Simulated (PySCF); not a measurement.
H3AlCl3N, charge +1, doublet, geometry from GFN2-xTB (such geometries of metal compounds can be far from the true shape) (a state made from the parent by changing its charge; the spin is typed, not shown lowest). Base run: R2SCAN/STO-3G in PySCF.

PySCF was given this input:
```python
from pyscf import gto, scf, dft

mol = gto.Mole()
mol.atom = '''
    Al    0.00085012   -0.01176619   -0.01249503
    Cl    1.98308457    0.46306862    0.29745726
    Cl   -0.90862762   -1.04601420    1.52177131
    Cl   -1.13905497    1.47702095   -0.86977047
    N     0.10292687   -1.42456968   -1.51281343
    H    -0.82124990   -1.76912089   -1.78726367
    H     0.64816276   -2.24633030   -1.23791628
    H     0.53971378   -1.05888185   -2.36347833
'''
mol.basis = 'sto-3g'
mol.charge = 1
mol.spin = 1
mol.verbose = 5
mol.build()

mf = dft.UKS(mol)
mf.xc = 'r2scan'
mf.kernel()
mf.analyze()
```

Each row names what was changed in the base input (with any setting that the change needs).

```csv
change,ΔE vs base (mEh),grid points,electrons on the grid,outcome
base,0.000,119152,73.00000,converged
grids.level = 4,0.411,189760,73.00000,converged
grids.level = 2,0.408,74240,73.00000,converged
grids.prune = dft.gen_grid.sg1_prune,-0.038,45128,73.00010,converged
grids.radi_method = mura_knowles,0.363,111504,73.00000,converged
grids.level = 0,-299.1,9424,73.02137,converged
grids.radi_method = gauss_chebyshev,0.076,116584,73.00000,converged
small_rho_cutoff = 0,0.000,119152,73.00000,converged
"grids.atom_grid = (50, 194)",9.085,51720,73.00001,converged
"grids.atom_grid = (75, 302)",0.773,113016,73.00000,converged
grids.radi_method = delley,-,-,-,not converged
```

Open shells are given as the SCF converged; they aren't shown to be the lowest states, and a large step between rows can be another state.
